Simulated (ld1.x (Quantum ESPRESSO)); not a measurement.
## Building the ultrasoft potential for fermium (LDA (PZ), scalar-relativistic).

ld1.x (Quantum ESPRESSO) 7.5 was run on this input:

```
&input
   title='Fm', zed=100., rel=1, dft='PZ', iswitch=3,
   config='[Rn] 5f12 6d0 7s2 7p0',
   nld=4, rlderiv=3.25, eminld=-6.0, emaxld=5.0, deld=0.02
 /
 &inputp
   pseudotype=3, tm=.true., lloc=-2, rcloc=3.00,
   nlcc=.true., new_core_ps=.true.,
   which_augfun='PSQ', rmatch_augfun_nc=.true.,
   file_pseudopw='Fm.UPF', file_wfcaegen='ae.wfc', file_wfcncgen='nc.wfc', file_beta='beta', file_chi='chi', file_wfcusgen='us.wfc'
 /
8
6S  1  0   2.00   0.00  1.60  1.65  0.0
7S  2  0   2.00   0.00  1.60  1.65  0.0
6P  2  1   6.00   0.00  2.20  2.85  0.0
7P  3  1   0.00   0.00  2.20  2.85  0.0
6D  3  2   0.00   0.00  2.50  3.00  0.0
6D  3  2   0.00   0.25  2.50  3.00  0.0
5F  4  3  12.00   0.00  0.30  0.35  0.0
5F  4  3   0.00   1.35  0.30  0.35  0.0
 &test
   configts(1)='5f12 6s2 6p6 6d0 7s2 7p0'
 /
```

Command:

```bash
ld1.x < Fm.in > Fm.out
```

The program printed (shortened: banner, matrices, multipoles, cross overlaps and the repeated all-electron block are left out):

```
[... start of the log left out ...]
     s(7S/7S) =  1.000000  <r> =   3.7941  <r2> =   16.4160  r(max) =   3.1419
     s(7P/7P) =  1.000000  <r> =   6.1768  <r2> =   44.3178  r(max) =   4.9895

     ------------------------ End of All-electron run ------------------------

     --------------------- Generating US pseudopotential ---------------------

      Generating local potential from pseudized AE potential:
      Matching radius rcloc =   3.0000
      Enforcing V''(0)=0 (lloc=-2)

      Local pseudo, rcloc= 2.989 Estimated cut-off energy=     3.67 Ry

      Computing core charge for nlcc:

       r > 0.79 : true rho core
      Core charge pseudized with two Bessel functions
      Integrated core pseudo-charge :  31.00
      Wfc-us  6S rcutus= 1.640  Estimated cut-off energy=    19.51 Ry
      Wfc-us  7S rcutus= 1.640  Estimated cut-off energy=    34.55 Ry
      Wfc-us  6P rcutus= 2.843  Estimated cut-off energy=    10.78 Ry
      Wfc-us  7P rcutus= 2.843  Estimated cut-off energy=    20.13 Ry
      Wfc-us  6D rcutus= 2.989  Estimated cut-off energy=    12.56 Ry
      Wfc-us  6D rcutus= 2.989  Estimated cut-off energy=    13.51 Ry
      Wfc-us  5F rcutus= 0.348  Estimated cut-off energy=  1604.23 Ry
      Wfc-us  5F rcutus= 0.348  Estimated cut-off energy=  1629.19 Ry

     Message from routine find_qi:
     qmax not found

 %%%%%%%%%%%%%%%%%%%%%%%%%%%%%%%%%%%%%%%%%%%%%%%%%%%%%%%%%%%%%%%%%%%%%%%%%%%%%%
     Error in routine compute_q_3bess (1):
     problem with the q_i coefficients
 %%%%%%%%%%%%%%%%%%%%%%%%%%%%%%%%%%%%%%%%%%%%%%%%%%%%%%%%%%%%%%%%%%%%%%%%%%%%%%

     stopping ...
```

The run stopped because no Bessel wave vectors were found for the pseudised augmentation function at its matching radius.

The run took about 0.18 s on one core of a shared server CPU.
